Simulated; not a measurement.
`[CH3][Sn]([CH3])([CH3])[Cl]` → ethane + `[CH3][Sn][Cl]` at 400 K and 1 bar (stannylene formation by 1,1-elimination).

Computed with an electronic-structure code on PBE0-D4/def2-TZVP structures; ΔE is electronic, products minus reactants. CCSD(T)/CBS is the MP2 limit (def2-TZVPP, def2-QZVPP) plus CCSD(T) − MP2 in def2-TZVPP, frozen cores. This one scheme is used for every species. Elements past krypton have def2 core potentials. For Sn outer-core shells are correlated without core-valence functions, which leaves a few kJ/mol of doubt a bond.

```
                      species  CCSD(T)/CBS energy (Eh)  H − E (kJ/mol)  S (J/(mol·K))
`[CH3][Sn]([CH3])([CH3])[Cl]`               -793.45280           331.6          460.1
                         `CC`                -79.71954           213.5          244.3
              `[CH3][Sn][Cl]`               -713.71101           117.5          344.7
```

H − E and S are ideal-gas, rigid-rotor, harmonic terms from PBE0-D4/def2-TZVP. 1 Eh = 2625.50 kJ/mol, R = 8.31446 J/(mol·K).

Task: By hand: ΔE, ΔH, ΔS and ΔG.

Result: ΔE = (-79.71954) + (-713.71101) − (-793.45280) = 0.02225 Eh = 58.4 kJ/mol. Δ(H − E) = 213.5 + 117.5 − 331.6 = -0.6, so ΔH = 57.8 kJ/mol. ΔS = 244.3 + 344.7 − 460.1 = 128.9 J/(mol·K). ΔG = 57.8 − 400 × (128.9)/1000 = 6.2 kJ/mol.

Task: By hand: the equilibrium constant, and the temperature at which ΔG would vanish if ΔH and ΔS stayed fixed.

Result: log₁₀ K = −ΔG/(RT ln 10) = -0.8. ΔG = 0 at ΔH/ΔS = 448 K.

The number of gas molecules changes by +1, which sets the sign of ΔS. A doubt of 5 kJ/mol in ΔE shifts log₁₀ K by 0.7 here. These are equilibria of isolated gas molecules and say nothing of rates. Largest T1 diagnostic: 0.013 (customary marks: 0.02 for closed shells, 0.045 for open ones).

Wall times of runs on species here (6 to 14 atoms): PBE0-D4/def2-TZVPP single point (3 runs), 0.65 to 14 s each on 2 to 4 threads, plus one NVIDIA H100 GPU for one of the runs; CCSD(T)/def2-QZVPP single point, 4.8 min on 2 threads. They ran on AMD EPYC 7R13 or Arm Neoverse V2 (where recorded). Some hosts and some GPUs were shared, so the times are rough. The program was a development build.
